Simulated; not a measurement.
Relaxation of a periodic cell of 20 atoms, B9HN9Cl (surface hBN monolayer, adsorbate HCl), to a largest force component of 0.08 eV/Å in at most 25 steps.

The calculation used DFT PBEsol, scalar-relativistic, plane waves, PAW. Settings: accuracy low, cutoff 420 eV, k mesh 2x2x1, fermi-dirac smearing 0.05 eV, no spin polarisation.

```xyz
20
Lattice="7.5300 0.0000 0.0000 -3.7650 6.5212 0.0000 0.0000 0.0000 11.0000" Properties=species:S:1:pos:R:3
B 0.000 0.000 1.000
N 1.255 0.725 1.000
B -1.255 2.174 1.000
N 0.000 2.898 1.000
B -2.510 4.347 1.000
N -1.255 5.072 1.000
B 2.510 0.000 1.000
N 3.765 0.725 1.000
B 1.255 2.174 1.000
N 2.510 2.898 1.000
B 0.000 4.347 1.000
N 1.255 5.072 1.000
B 5.020 0.000 1.000
N 6.275 0.725 1.000
B 3.765 2.174 1.000
N 5.020 2.898 1.000
B 2.510 4.347 1.000
N 3.765 5.072 1.000
Cl 5.046 0.540 3.630
H 6.217 0.799 4.080
```

Where does it end, and by what steps?

The run converged. The threshold is loose, so the end isn't yet a minimum. The force dipped under the threshold on the way, but the program's further checks kept it going. Limits of this set-up: slab without dipole correction, no dispersion correction for a molecule that may bind weakly, low accuracy level. After 16 steps the energy has fallen by 0.384 eV; Cl19 moved furthest, 1.12 Å.

```
step  energy less start (eV)  largest force component (eV/Å)  accepted
   0                  0.0000                           0.945       yes
   1                 -0.1733                           0.544       yes
   2                 -0.2400                           0.783       yes
   3                 -0.2894                           0.139       yes
   4                 -0.3053                           0.080       yes
   5                 -0.3088                           0.299       yes
   6                 -0.3113                           0.348       yes
   7                 -0.3189                           0.066       yes
   8                 -0.3189                           0.065       yes
   9                 -0.3251                           0.331       yes
  10                 -0.3329                           0.598       yes
  11                 -0.3552                           0.084       yes
  12                 -0.3575                           0.080       yes
  13                 -0.3743                           0.054       yes
  14                 -0.3803                           0.161       yes
  15                 -0.3842                           0.035       yes
  16                 -0.3842                           0.035       yes
```

```xyz
20
Lattice="7.5300 0.0000 0.0000 -3.7650 6.5212 0.0000 0.0000 0.0000 11.0000" Properties=species:S:1:pos:R:3
B -0.030 -0.007 1.027
N 1.219 0.721 1.011
B -1.291 2.178 1.022
N -0.036 2.895 1.008
B -2.545 4.345 1.007
N -1.291 5.069 1.001
B 2.474 -0.004 1.002
N 3.729 0.721 0.995
B 1.220 2.171 1.010
N 2.474 2.895 1.006
B -0.037 4.345 1.001
N 1.219 5.068 0.998
B 4.976 -0.008 1.013
N 6.238 0.721 1.072
B 3.729 2.170 1.006
N 4.984 2.895 1.007
B 2.474 4.343 1.008
N 3.729 5.069 1.011
Cl 5.842 0.697 4.400
H 6.071 0.703 3.108
```

The run took 100 s on 1 thread of Arm Neoverse V2, on a shared host, peak memory 0.66 GiB.
